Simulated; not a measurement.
All-electron atom: Rn24+ in [Kr] 4d10 4f14 5s2. Method: non-relativistic Kohn-Sham, TPSS, spin-polarised, spherical densities, point nucleus; meta-GGA in the generalised Kohn-Sham scheme; relativity is left out, which matters for an element this heavy; computed with a radial shooting solver on a logarithmic mesh with Libxc functionals.

Radial electron density D(r) = 4 pi r^2 rho(r):

r (bohr),D(r) (e/bohr)
0.0005831,1.771
0.0007593,2.914
0.0009887,4.749
0.001287,7.650
0.001676,12.13
0.002183,18.85
0.002842,28.55
0.003701,41.78
0.004819,58.51
0.006275,77.46
0.008171,95.51
0.01056,107.7
0.01374,111.1
0.0179,106.1
0.0233,102.2
0.03035,112.5
0.03951,137.8
0.05145,156.7
0.067,148.3
0.08724,131.5
0.1136,140.4
0.1479,148.2
0.1926,115.2
0.2508,91.93
0.3266,103.5
0.4252,85.05
0.5537,39.13
0.721,12.49
0.9388,3.502
1.222,0.5307
1.592,0.02397
2.073,0.0002094

D(r) has 4 maxima, at r = 0.0131, 0.0540, 0.139, 0.340 bohr, and minima at 0.0228, 0.0915, 0.249 bohr, inside which lie 1.93, 11.43, 31.01 electrons.

Timing: the run behind this took 0.28 s (wall time) on one thread (processor not recorded).
